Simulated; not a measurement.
Reactions of C2H7BO2, SMILES `BOCCO`.

Gas-phase electronic energies from the program, PBE0-D4/def2-TZVP geometries. CCSD(T)/CBS adds triple-zeta CCSD(T) − MP2 to the extrapolated MP2 energy (def2 sets, frozen cores). This one scheme is used for every species. For As outer-core shells are correlated without core-valence functions, which leaves a few kJ/mol of doubt a bond. Scalar relativity is left out up to krypton. One conformer a species, not always the lowest.

Task: Order these by ΔE at CCSD(T)/CBS, lowest first. (An estimate is asked.)
A. `BOCCO` + `CC(C)F` → `BC(C)(C)F` + `OCCO`
B. `BOCCO` + `N[AsH2]` → `B[AsH]N` + `OCCO`
C. `BOCCO` + `NCN` → `NCNCO` + `BOC`

Result: C (+1.2 kcal/mol), B (+28.8 kcal/mol), A (+36.5 kcal/mol).

Largest T1 diagnostic: 0.014, for `B[AsH]N`.

Wall times of runs on species here: PBE0-D4/def2-TZVP vibrational analysis (6 runs), 28 s to 2.8 min each. They ran on 2 to 4 threads of various Arm Neoverse and Intel Xeon processors (where recorded). Some shared hosts; development build.
